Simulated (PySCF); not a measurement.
GaH6NO2, neutral, multiplicity 1.

```xyz
10

Ga    -0.3042    -0.1342     0.2747
H     -1.4621    -1.1224     0.6495
O      1.3918    -0.3150     0.9429
H      1.4309    -0.5885     1.8697
O     -0.7314     1.5873    -0.1565
H     -0.0797     2.2075     0.2022
N      0.3793    -0.6388    -1.6596
H     -0.0397    -1.4321    -2.1489
H      1.3808    -0.8156    -1.5336
H      0.2620     0.2047    -2.2281
```

Geometry: TPSSh-D3(BJ)/def2-SVP. The structure was generated by enumeration; whether it is a known compound was not checked. The values are those of a single conformer.

Computed with KT2/pcSseg-1 (PySCF). Non-relativistic, no solvent.

Give the absolute GIAO shielding of each atom: isotropic value and principal components (ppm). (Estimate from the structure and the level; the computed values follow.)


```csv
atom,σ(iso),σ11,σ22,σ33,span
Ga1,1485.8,1291.4,1555.8,1610.1,318.7
H2,26.3,20.1,20.8,37.9,17.8
O3,282.9,237.0,298.9,312.9,75.9
H4,30.6,22.4,25.2,44.1,21.7
O5,281.7,248.3,283.9,313.1,64.9
H6,30.8,23.4,25.8,43.2,19.8
N7,219.8,204.8,224.5,230.1,25.3
H8,29.3,23.5,24.6,39.7,16.3
H9,29.0,22.7,27.3,37.1,14.5
H10,29.3,23.3,27.0,37.8,14.5
```
